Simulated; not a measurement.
An input meant for [Cu(CO)4]+ (CuC4O4⁺) (charge 1, singlet).

```yaml
crystal:
  periodic: [false, false, false]
  atoms:
    - {symbol: Cu, position_ang: [0.001952, -0.002258, -0.001643]}
    - {symbol: C, position_ang: [0.004198, -0.018799, 1.998619]}
    - {symbol: O, position_ang: [0.001330, -0.022319, 3.119017]}
    - {symbol: C, position_ang: [1.885697, -0.001719, -0.670512]}
    - {symbol: O, position_ang: [2.942393, -0.001630, -1.042997]}
    - {symbol: C, position_ang: [-0.937479, 1.640752, -0.647288]}
    - {symbol: O, position_ang: [-1.465191, 2.560670, -1.008676]}
    - {symbol: C, position_ang: [-1.433349, -2.231021, -1.015061]}
    - {symbol: O, position_ang: [-1.483349, -2.531021, -1.065061]}
basis:
  gaussian: {orbitals: cc-pVDZ}
total_charge: 1
hamiltonian: {xc: {name: CAM-B3LYP}}
scf: {omitted_lower_state_checks: [starts]}
```

```sh
$ dft run in.yaml --threads 4 --pin off --events-out ev --progress --plain --max-ram 4787MiB
```

It prints (some lines left out):

```
Functional definition: CAM-B3LYP
1521 factors; integrals over basis functions are off by at most 6.0e-4 eV
381 factors; integrals over basis functions are off by at most 1.4e-5 eV
mean field evaluation 1: about -56409.0755 eV, gradient 1.2e2 eV
mean field evaluation 2: about -55303.7014 eV, gradient 5.9e2 eV
mean field evaluation 4: about -56429.0272 eV, gradient 4.4e1 eV
mean field evaluation 8: about -56432.3773 eV, gradient 5.1e-1 eV
mean field evaluation 16: about -56433.0878 eV, gradient 9.6e-3 eV
mean field -56433.08777877 eV, -2073.8777241492 hartree, gradient 6.3e-5 eV, S^2 0.000000; 0 other end points of the search recorded, 0 dependent functions left out
reference -56433.08792737 eV, -2073.8777296101 hartree; 42, 42 occupied and 113, 113 virtual orbitals, 1521 factors
Total energy: -56433.08792737 eV, -2073.8777296101 hartree
Checks for a lower state left out: starts
```

(1) What is wrong with this run?

Results:

(1) One atom was put on top of another. The run converged. The result belongs to that input, not to the species as meant.

Run time: the run behind this (9 atoms in its input) took 6.5 s on 4 threads of Arm Neoverse N1. The host was shared, and the program was a development build.
